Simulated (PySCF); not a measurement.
Pu⁷⁸⁺: ionisation energy

Pu⁷⁸⁺ [Ne] 3s2 3p4 [3p1/2^2 3p3/2^2, M_J = 2] → Pu⁷⁹⁺ [Ne] 3s2 3p3 [3p1/2^2 3p3/2^1, M_J = 3/2], as a difference of total energies. All numbers are calculated (PySCF 2.14, the two-component X2C-1e Hamiltonian, in an uncontracted even-tempered set (17 s from 31 bohr⁻², ratio 2.4; 15 p from 41 bohr⁻², ratio 2.4; 4 d from 140 bohr⁻², ratio 2.6; 4 f from 210 bohr⁻², ratio 2.6)). Correlated levels: 1s2 frozen; the 50 highest virtual spinors dropped. "Screened" scales the spin-orbit matrix elements by Boettger's factors to mimic the two-electron term; Breit and QED terms are absent.

| method | ionisation energy (eV) |
| --- | --- |
| GHF (spin-free) | 10860.9 |
| GMP2 (spin-free) | 10862.4 |
| GHF (screened spin-orbit) | 10574.0 |
| GMP2 (screened spin-orbit) | 10574.7 |

Breit and QED terms and the two-electron picture change are absent.

The spin-free rows relax to the high-spin LS determinant and lack the spin-orbit shift.

The labels give the starting determinants; with spin-orbit coupling the two ends relaxed to ⟨J²⟩ = 6.00, ⟨L²⟩ = 3.41, ⟨S²⟩ = 1.46 and ⟨J²⟩ = 3.75, ⟨L²⟩ = 2.71, ⟨S²⟩ = 1.52.

For comparison: 10570 ± 120 eV (theoretical estimate listed by NIST; NIST Atomic Spectra Database, ionization energies).
